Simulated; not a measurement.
PBE against PBE0 for W(O)2F. Each level is taken at its own relaxed geometries (where no basis is named, def2-TZVP with def2 ECPs; DFT functionals carry a dispersion term only where D3 is named).

The structure compared is the lowest at PBE0 among those that both levels reach and that pass the checks made (modes over 15 cm⁻¹, clear bonding, no singlet with degenerate open orbitals and, where defined, T1 under 0.022 for singlets or 0.03 for open shells and <S²> within 0.1 of the pure value). Its geometry at PBE0:

```xyz
4

W      0.0802     0.1998     0.1235
O      1.5442    -0.4256    -0.4694
O     -0.4913    -0.7647     1.3999
F     -1.1331     0.9906    -1.0542
```
Charge 0, spin multiplicity 2.

```json
[
 {"quantity": "mean F–W bond of the doublet (Å)", "PBE": "?", "r2SCAN": "1.869", "B3LYP (VWN5)": "1.880", "PBE0": "1.867"},
 {"quantity": "mean O–W bond of the doublet (Å)", "PBE": "?", "r2SCAN": "1.709", "B3LYP (VWN5)": "1.711", "PBE0": "1.699"},
 {"quantity": "highest mode of the doublet (cm⁻¹)", "PBE": "?", "r2SCAN": "1040", "B3LYP (VWN5)": "1037", "PBE0": "1064"},
 {"quantity": "harmonic zero-point energy of the doublet (kcal/mol)", "PBE": "?", "r2SCAN": "4.86", "B3LYP (VWN5)": "4.78", "PBE0": "4.91"}
]
```

Estimate the withheld PBE values from the levels shown.


- mean F–W bond of the doublet (Å), PBE: 1.881
- mean O–W bond of the doublet (Å), PBE: 1.718
- highest mode of the doublet (cm⁻¹), PBE: 1006
- harmonic zero-point energy of the doublet (kcal/mol), PBE: 4.71

PBE − PBE0: mean F–W bond of the doublet (Å) +0.015; mean O–W bond of the doublet (Å) +0.019; highest mode of the doublet (cm⁻¹) -58; harmonic zero-point energy of the doublet (kcal/mol) -0.19.

Open shells are unrestricted. Only some starts were tried; other isomers or loose complexes may lie lower. Multiplicity 4 is left out (unconverged or unlike at the two levels, or too high above the lowest end found). Modes are matched by rank, not by symmetry. The multiplicity alone is fixed; the levels may sit in different spatial states. 

PBE0 is itself an approximate functional, so these are differences between two approximations. Differences are taken before rounding.
Like structures have the same bonds, angles within 12° and torsions within 30°; open shells and d-metal species must also agree within 0.045 Å and 12 % in the top mode, and such a diatomic may not be both longer by over 0.015 Å and stiffer by over 3 % at one level, to screen out the grossest mismatches of electronic state.
Spin–orbit coupling is left out, which matters for heavy atoms.
Bonds are judged by distance (1.2 times the sum of covalent radii, 1.32 for bridging hydrogen, 1.5 where pieces are held stiffly; atoms across a flat four-ring of two O, N, S or halogen bridges, and doubly bridged s-block atoms, are not joined).
